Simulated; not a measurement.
Values are calculated unless marked as measured or tabulated.
The uranium ion U+, 91 electrons, occupied as [Rn] 7s1.5 7p3.5 (fractional occupations, a model configuration).

Code: a radial shooting solver on a logarithmic mesh with Libxc functionals. Model: Dirac Kohn-Sham, BLYP, spin-unpolarised, spherical densities, finite nucleus; open shells fill j = l - 1/2 first; Fermi nuclear charge, rms radius 5.8571 fm.

Energy parts (hartree):
part                       energy
total                 -28064.5614
kinetic                34319.6266
electron-nucleus      -72272.6030
Hartree                10366.6271
exchange-correlation    -478.2121

Orbitals (lengths in bohr, moments of r in powers of bohr; <r^-3> diverges for s and p1/2):
[
 {"orbital": "1s1/2", "occ.": "2", "eigenvalue (hartree)": "-4251.389", "<r^4>": "1.964e-07", "<r^-3>": "-", "small-component weight": "1.27e-01"},
 {"orbital": "2s1/2", "occ.": "2", "eigenvalue (hartree)": "-795.0577", "<r^4>": "0.00002664", "<r^-3>": "-", "small-component weight": "3.00e-02"},
 {"orbital": "2p1/2", "occ.": "2", "eigenvalue (hartree)": "-767.5505", "<r^4>": "0.00001520", "<r^-3>": "-", "small-component weight": "3.02e-02"},
 {"orbital": "2p3/2", "occ.": "4", "eigenvalue (hartree)": "-626.8981", "<r^4>": "0.00002871", "<r^-3>": "35340", "small-component weight": "2.55e-02"},
 {"orbital": "3s1/2", "occ.": "2", "eigenvalue (hartree)": "-201.6261", "<r^4>": "0.0009473", "<r^-3>": "-", "small-component weight": "1.03e-02"},
 {"orbital": "3p1/2", "occ.": "2", "eigenvalue (hartree)": "-188.9273", "<r^4>": "0.0008020", "<r^-3>": "-", "small-component weight": "1.03e-02"},
 {"orbital": "3p3/2", "occ.": "4", "eigenvalue (hartree)": "-156.5240", "<r^4>": "0.001275", "<r^-3>": "8764", "small-component weight": "8.89e-03"},
 {"orbital": "3d3/2", "occ.": "4", "eigenvalue (hartree)": "-136.0880", "<r^4>": "0.0008070", "<r^-3>": "1559", "small-component weight": "8.79e-03"},
 {"orbital": "3d5/2", "occ.": "6", "eigenvalue (hartree)": "-129.5117", "<r^4>": "0.0009215", "<r^-3>": "1200", "small-component weight": "8.44e-03"},
 {"orbital": "4s1/2", "occ.": "2", "eigenvalue (hartree)": "-52.26258", "<r^4>": "0.01924", "<r^-3>": "-", "small-component weight": "3.74e-03"},
 {"orbital": "4p1/2", "occ.": "2", "eigenvalue (hartree)": "-46.50572", "<r^4>": "0.01956", "<r^-3>": "-", "small-component weight": "3.64e-03"},
 {"orbital": "4p3/2", "occ.": "4", "eigenvalue (hartree)": "-38.05410", "<r^4>": "0.02984", "<r^-3>": "2311", "small-component weight": "3.11e-03"},
 {"orbital": "4d3/2", "occ.": "4", "eigenvalue (hartree)": "-28.79836", "<r^4>": "0.03135", "<r^-3>": "385.7", "small-component weight": "2.90e-03"},
 {"orbital": "4d5/2", "occ.": "6", "eigenvalue (hartree)": "-27.24335", "<r^4>": "0.03523", "<r^-3>": "288.9", "small-component weight": "2.77e-03"},
 {"orbital": "4f5/2", "occ.": "6", "eigenvalue (hartree)": "-15.08481", "<r^4>": "0.03764", "<r^-3>": "71.24", "small-component weight": "2.43e-03"},
 {"orbital": "4f7/2", "occ.": "8", "eigenvalue (hartree)": "-14.67947", "<r^4>": "0.03984", "<r^-3>": "66.67", "small-component weight": "2.38e-03"},
 {"orbital": "5s1/2", "occ.": "2", "eigenvalue (hartree)": "-12.52743", "<r^4>": "0.3452", "<r^-3>": "-", "small-component weight": "1.20e-03"},
 {"orbital": "5p1/2", "occ.": "2", "eigenvalue (hartree)": "-10.28116", "<r^4>": "0.4129", "<r^-3>": "-", "small-component weight": "1.11e-03"},
 {"orbital": "5p3/2", "occ.": "4", "eigenvalue (hartree)": "-8.26356", "<r^4>": "0.6291", "<r^-3>": "551.2", "small-component weight": "9.35e-04"},
 {"orbital": "5d3/2", "occ.": "4", "eigenvalue (hartree)": "-4.94004", "<r^4>": "1.036", "<r^-3>": "76.87", "small-component weight": "7.50e-04"},
 {"orbital": "5d5/2", "occ.": "6", "eigenvalue (hartree)": "-4.63502", "<r^4>": "1.169", "<r^-3>": "56.97", "small-component weight": "7.12e-04"},
 {"orbital": "6s1/2", "occ.": "2", "eigenvalue (hartree)": "-2.67134", "<r^4>": "6.836", "<r^-3>": "-", "small-component weight": "3.29e-04"},
 {"orbital": "6p1/2", "occ.": "2", "eigenvalue (hartree)": "-1.96424", "<r^4>": "10.02", "<r^-3>": "-", "small-component weight": "2.77e-04"},
 {"orbital": "6p3/2", "occ.": "4", "eigenvalue (hartree)": "-1.55969", "<r^4>": "15.73", "<r^-3>": "109.2", "small-component weight": "2.26e-04"},
 {"orbital": "7s1/2", "occ.": "1.5", "eigenvalue (hartree)": "-0.56015", "<r^4>": "165.8", "<r^-3>": "-", "small-component weight": "7.50e-05"},
 {"orbital": "7p1/2", "occ.": "2", "eigenvalue (hartree)": "-0.38112", "<r^4>": "309.3", "<r^-3>": "-", "small-component weight": "5.56e-05"},
 {"orbital": "7p3/2", "occ.": "1.5", "eigenvalue (hartree)": "-0.31318", "<r^4>": "487.1", "<r^-3>": "18.31", "small-component weight": "4.50e-05"}
]

The highest occupied level is 7p3/2 at -8.522 eV. The density falls to 0.001 e/bohr^3 at r = 5.55 bohr. The electron density at the nucleus is 6.138e+06 e/bohr^3. Summed over all electrons, <r^2> = 114.6 bohr^2, which gives a Langevin (diamagnetic) susceptibility term of -90.7 x 10^-6 cm^3/mol.

Cost: the calculation behind this needed 0.24 s on one thread (processor not recorded).
